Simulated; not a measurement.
Consider the redistribution: `C=[CH][Ga]([F])[F]` + `CC[SiH2]Br` → `C[CH2][Ga]([F])[F]` + `C=C[SiH2]Br`.

Calculated with an electronic-structure code (gas phase, PBE0-D4/def2-TZVP geometries, no zero-point term in ΔE). CCSD(T)/CBS is the MP2 limit (def2-TZVPP, def2-QZVPP) plus CCSD(T) − MP2 in def2-TZVPP, frozen cores. Functionals use def2-TZVPP. For Br, Ga outer-core shells are correlated without core-valence functions, which leaves a few kJ/mol of doubt a bond. Scalar relativity is left out up to krypton. Each species was taken in one conformer, which may not be the lowest.

```
        level  ΔE (kJ/mol)
    revPBE-D4          0.4
      PBE0-D4          2.2
      r2SCAN0          3.6
CCSD/def2-SVP          5.2
```

What does CCSD(T)/CBS give? (Best estimate.)

The calculation gave: +1.2 kJ/mol. The listed levels differ from it by -0.8, 1.0, 2.4, 4.0 kJ/mol.

What do rigid-rotor, harmonic-oscillator terms from PBE0-D4/def2-TZVP frequencies (298.15 K, 1 bar) make of the CCSD(T)/CBS value? (Best estimate.)

The calculation gave: ΔZPE = 0.0 kJ/mol, ΔH = +1.3 kJ/mol, ΔS = 8 J/(mol·K), ΔG = -1.0 kJ/mol. Modes under 50 cm⁻¹ make the entropy rough.

Largest T1 diagnostic among the species: 0.014.

Leaving LDA and LC-ωPBE aside and taking each functional with its dispersion term where it has one, the values, not all of them listed here, spread over 5.3 kJ/mol, from BLYP-D4 to PBE-QIDH. At CCSD(T), def2-SVP lies +3.7 kJ/mol from the extrapolated value and def2-TZVPP +3.6 kJ/mol.

CCSD(T)/CBS has its own doubt, a few kJ/mol and more with outer-core shells, so smaller differences from it don't rank the levels.

Wall times of runs on species here (8 to 11 atoms): BLYP-D4/def2-TZVPP single point (4 runs), 0.9 to 2.2 s each; LC-wPBE/def2-TZVPP single point (3 runs), 1.2 to 2.8 s each; MP2/def2-QZVPP single point (4 runs), 9.5 to 25 s each; PBE0-D4/def2-TZVP vibrational analysis (4 runs), 58 s to 2.6 min each. They ran on 4 threads of various Arm Neoverse and Intel Xeon processors. The hosts were shared, so the times are rough. The program was a development build.
